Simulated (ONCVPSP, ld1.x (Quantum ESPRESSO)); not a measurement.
**Pseudopotentials across the periodic table**

Generated with ld1.x 7.5 (TM, RRKJ, ultrasoft, PAW), atompaw 4.2 or ONCVPSP 4.0.1. The cutoff is in Ry: for ld1.x and atompaw files where the sum of valence levels is converged to 10 mRy in a Bessel basis, for ONCV files where the hardest occupied wave has 1 mHa per electron of residual kinetic energy. The error is the largest all-electron minus pseudo excitation energy over each file’s own four to seven test configurations (ionisations up to +4, promotions, holes and added fractions of an electron), all of which were solved. The labels leave out finer settings (local radius, basis sizes, second energies), which also bear on the numbers. Spin-polarised tests are not counted. The rows are a selection from randomly drawn settings: files with unsolved tests, undetermined cutoffs or missed reference levels are left out.

```tsv
element	potential	cutoff (Ry)	largest error (meV)	bound ghosts
He	ultrasoft, PBE, scalar-relativistic, rc 0.75/0.85 (sp), local smoothed, core correction no, reference 1s2	70	+6.9	none
Mg	PAW, PBE, scalar-relativistic, rc 2.80/2.25 (sp), local smoothed, core correction yes, reference 3s2 3p0	6	-13	none
Ga	ONCV, PBE, non-relativistic, rc 1.20/1.20/0.95 (spd), local smoothed, core correction yes, reference 3s2 3p6 3d10 4s2 4p0.5, qcut 12.9/8.9/13.4, projectors 3/2/2	177	+1.1	none
As	ONCV, LDA (Perdew-Zunger), scalar-relativistic, rc 1.75/1.65 (sp), local smoothed, core correction no, reference 4s1.5 4p3.5, qcut 3.7/5.8, projectors 2/2	50	+20	none
Pt	ONCV, LDA (Perdew-Zunger), scalar-relativistic, rc 1.80/1.60/2.45 (spd), local smoothed, core correction no, reference 5s2 5p6 5d9 6s1, qcut 7.2/10/7, projectors 2/2/2	61	+21	none
Bi	TM, PBE, fully relativistic, rc 1.45/2.45/1.35 (spd), local smoothed, core correction no, reference 5d10 6s2 6p3	90	+119	none
```

(1) Fill in the row for Se: ONCV, LDA (Perdew-Zunger), scalar-relativistic, rc 1.05/1.05/1.05 (spd), local smoothed, core correction yes, reference 3s2 3p6 3d10 4s2 4p3.5, qcut 9/12.4/16.3, projectors 2/3/2.

(2) Fill in the row for Cm: TM semilocal, PBEsol, scalar-relativistic, rc 2.55/3.25/3.80/1.00 (spdf), local d, core correction no, reference 5f7 6d1.5 7s1.5 7p0.

(3) Fill in the row for Rh: ONCV, LDA (Perdew-Wang 92), scalar-relativistic, rc 1.40/1.50/1.40 (spd), local s, core correction yes, reference 4s2 4p6 4d8, qcut 9.3/9.3/5.8, projectors 0/2/2.

## Answers

(1) cutoff 206 Ry, largest error +214 meV, bound ghosts: none.

(2) cutoff 180 Ry, largest error +378 meV, bound ghosts: none.

(3) cutoff 169 Ry, largest error +280 meV, bound ghosts: none.

Cost: 9 timed runs behind this took 2.1 to 19 s of wall time each (median 3.6 s), on one thread (processor not recorded).
